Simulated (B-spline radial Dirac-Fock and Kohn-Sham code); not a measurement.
**Compton profile of Cf²⁰⁺**

System: Cf²⁰⁺, 1s2 2s2 2p6 3s2 3p6 3d10 4s2 4p6 4d10 4f14 5s2 5p6 5d10.

Method: the impulse approximation on Dirac-Fock densities. Computed with a B-spline atomic structure program. pz is in atomic units of momentum; subshell profiles are per electron, for a selection of subshells; open shells are spread over both j values by their weights.

| pz | J total | J 2p3/2 | J 3p1/2 | J 3p3/2 | J 5d5/2 |
| --- | --- | --- | --- | --- | --- |
| 2 | 4.316 | 0.0142 | 0.0308 | 0.0350 | 0.111 |
| 3 | 3.642 | 0.0141 | 0.0307 | 0.0348 | 0.0866 |
| 4.3 | 2.740 | 0.0141 | 0.0304 | 0.0343 | 0.0402 |
| 6.3 | 1.977 | 0.0141 | 0.0292 | 0.0321 | 0.00835 |
| 9.1 | 1.350 | 0.0140 | 0.0255 | 0.0263 | 0.00627 |
| 13 | 0.7609 | 0.0135 | 0.0176 | 0.0156 | 0.00201 |
| 19 | 0.3777 | 0.0120 | 0.00684 | 0.00462 | 0.000501 |
| 28 | 0.1652 | 0.00862 | 0.00145 | 0.00155 | 0.000351 |
| 41 | 0.06431 | 0.00420 | 0.00108 | 0.00128 | 7.80e-05 |
| 60 | 0.02282 | 0.00122 | 0.000618 | 0.000447 | 7.60e-06 |
| 87 | 0.008255 | 0.000225 | 0.000182 | 8.07e-05 | < 1e-6 |
| 130 | 0.002642 | 2.47e-05 | 3.39e-05 | 8.35e-06 | < 1e-6 |

Q: What is the peak value J(0), and which subshell contributes most to it?

A: J(0) = 4.809. The 5d5/2 subshell gives the largest part, 15 %.

Mean momentum ⟨p⟩ by subshell (a.u.): 1s1/2 127, 2s1/2 44.8, 2p1/2 57.8, 2p3/2 44.5, 3s1/2 21.9, 3p1/2 26.1, 3p3/2 22.1, 3d3/2 26.5, 3d5/2 25.4, 4s1/2 11.8, 4p1/2 13.3, 4p3/2 11.7, 4d3/2 13.2, 4d5/2 12.8, 4f5/2 14.1, 4f7/2 13.9, 5s1/2 6.24, 5p1/2 6.78, 5p3/2 6.12, 5d3/2 6.49, 5d5/2 6.29.
